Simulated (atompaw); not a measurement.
# Pseudopotential generation for francium: PAW (atompaw), PBE, scalar-relativistic.

* Element: francium (Fr)
* Generator: atompaw 4.2.0.5
* Type: PAW
* Functional: PBE
* Relativity: scalar-relativistic
* Frozen core: [Rn]
* Valence charge: 1
* Reference configuration: 6d0 7s0.75 7p0 (charge +0.25)
* Partial waves: 7s (bound): rc 3.00 bohr; 7s channel at 4.3 Ry: rc 3.00 bohr; 7p (bound, empty): rc 3.00 bohr; 7p channel at 3.9 Ry: rc 3.00 bohr; 6d (bound, empty): rc 3.00 bohr; 6d channel at 0.55 Ry: rc 3.00 bohr
* Local potential: ultrasoft scheme with l = 3 at -0.5 Ry, radius 2.35 bohr
* Core correction: smooth core density matched at 1.80 bohr
* Augmentation charge: sinc compensation charge, radius 2.80 bohr; PAW radius 3.00 bohr; waves and projectors: custom polynom2 7 10 vanderbiltortho

- Cutoffs needed: 6 Ry and 8 Ry (the cutoffs (Ry, on a coarse ladder) from which the occupation-weighted sum of valence levels, in a spherical-Bessel basis at the reference potential, stays within 10 and 1 mRy of its value at 400 Ry)
- Ghost test: ghost states, extra bound levels that the all-electron valence spectrum of the same l lacks: s at -65.1 eV, p at -14.0 eV; a true bound ghost makes a file unfit for plane-wave use (spherical-Bessel basis up to 400 Ry, 20 bohr box)
- Lowest eigenvalue of the overlap operator: 0.25 (s channel)
- Overlap eigenvalues printed by atompaw (projector basis): 0.00613, 0.279, 0.776, 412, 9.38e+03, 5.49e+04
- Share of each valence orbital outside the PAW sphere: 7s 93 %, 7p 97 %, 6d 86 %

Timing: the atompaw run behind this needed 38 s on one thread (processor not recorded).
